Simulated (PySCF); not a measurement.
In, charge +1, singlet (core potentials on In); M062X/def2-SVP, SS(V)PE(acetonitrile) (PySCF).

PySCF was given this input:
```python
from pyscf import gto, scf, dft, solvent

mol = gto.Mole()
mol.atom = '''
    In    0.00000000    0.00000000    0.00000000
'''
mol.basis = 'def2-svp'
mol.ecp = {'In': 'def2-svp'}
mol.charge = 1
mol.verbose = 4
mol.build()

mf = dft.RKS(mol)
mf.xc = 'm062x'
mf = mf.PCM()
mf.with_solvent.method = 'SS(V)PE'
mf.with_solvent.eps = 35.688
mf.kernel()
mf.analyze()
```

It wrote (shortened):

```
PySCF version 2.14.0

[INPUT] verbose = 4
[INPUT] num. atoms = 1
[INPUT] num. electrons = 20
[INPUT] charge = 1
[INPUT] spin (= nelec alpha-beta = 2S) = 0
[INPUT] symmetry False subgroup None
[INPUT] Mole.unit = angstrom
[INPUT] Symbol           X                Y                Z      unit          X                Y                Z       unit  Magmom
[...]
nuclear repulsion = 0
number of shells = 10
number of NR pGTOs = 61
number of NR cGTOs = 26
basis = def2-svp
ecp = {'In': 'def2-svp'}

******** <class 'pyscf.solvent._attach_solvent.PCMRKS'> ********
method = PCMRKS
initial guess = minao
damping factor = 0
level_shift factor = 0
DIIS = <class 'pyscf.scf.diis.CDIIS'>
diis_start_cycle = 1
diis_space = 8
diis_damp = 0
SCF conv_tol = 1e-09
SCF conv_tol_grad = None
SCF max_cycles = 50
direct_scf = True
direct_scf_tol = 1e-13
XC library pyscf.dft.libxc version 7.1.2
    S. Lehtola, C. Steigemann, M. J. T. Oliveira, and M. A. L. Marques,  SoftwareX 7, 1–5 (2018)
XC functionals = m062x
    Y. Zhao and D. G. Truhlar,  Theor. Chem. Acc. 120, 215 (2008)
    Y. Zhao and D. G. Truhlar,  Theor. Chem. Acc. 120, 215 (2008)
radial grids:
    Treutler-Ahlrichs [JCP 102, 346 (1995); DOI:10.1063/1.469408] (M4) radial grids

becke partition: Becke, JCP 88, 2547 (1988); DOI:10.1063/1.454033
pruning grids: <function nwchem_prune>
grids dens level: 3
symmetrized grids: False
atomic radii adjust function: <function treutler_atomic_radii_adjust>
small_rho_cutoff = 0
******** <class 'pyscf.solvent.pcm.PCM'> (In testing) ********

WARN: PCM is an experimental feature. It is still in testing.
Features and APIs may be changed in the future.

lebedev_order = 29 (302 grids per sphere)
eps = 35.688
frozen = False
Set gradient conv threshold to 3.16228e-05
Initial guess from minao.
tot grids = 21880
PCM E_diel = -0.210047623200342
Solvent Energy = -0.210047623200342
init E= -169.248326857538
[...]
PCM E_diel = -0.11131192353234
Solvent Energy = -0.11131192353234
cycle= 1 E= -189.683185449528  delta_E= -20.4  |g|= 1.22  |ddm|= 11.8
[...]
PCM E_diel = -0.114766179244268
Solvent Energy = -0.114766179244268
cycle= 2 E= -189.908513687822  delta_E= -0.225  |g|= 0.565  |ddm|= 2.87
[...]
PCM E_diel = -0.113700826306623
Solvent Energy = -0.113700826306623
cycle= 3 E= -189.95612143575  delta_E= -0.0476  |g|= 0.0171  |ddm|= 0.559
[...]
PCM E_diel = -0.113913283510816
Solvent Energy = -0.113913283510816
cycle= 4 E= -189.95626483753  delta_E= -0.000143  |g|= 0.00254  |ddm|= 0.0975
[...]
PCM E_diel = -0.113934560459157
Solvent Energy = -0.113934560459157
cycle= 5 E= -189.95626740186  delta_E= -2.56e-06  |g|= 0.000274  |ddm|= 0.00997
[...]
PCM E_diel = -0.113935851579174
Solvent Energy = -0.113935851579174
cycle= 6 E= -189.956267412645  delta_E= -1.08e-08  |g|= 1.91e-06  |ddm|= 0.000595
[...]
PCM E_diel = -0.113935881156531
Solvent Energy = -0.113935881156531
cycle= 7 E= -189.956267412647  delta_E= -1.93e-12  |g|= 6.26e-08  |ddm|= 1.32e-05
[...]
PCM E_diel = -0.113935880083623
Solvent Energy = -0.113935880083623
Extra cycle  E= -189.956267412647  delta_E= -5.68e-14  |g|= 1.33e-08  |ddm|= 4.73e-07
converged SCF energy = -189.956267412647
**** SCF Summaries ****
Total Energy =                        -189.956267412647037
Nuclear Repulsion Energy =               0.000000000000000
One-electron Energy =                 -329.127180699860730
Two-electron Energy =                  139.284849167297324
Two-electron Coulomb Energy =          155.735944022153717
DFT Exchange-Correlation Energy =      -16.451094854856393
HOMO-LUMO gap [eV] =                     9.094779571697776
**** MO energy ****
[...]
WARN: System has nonzero charge 1; the dipole moment is origin-dependent.
Location of origin: [0. 0. 0.]

Dipole moment(X, Y, Z, Debye): -0.00000,  0.00000,  0.00000
```
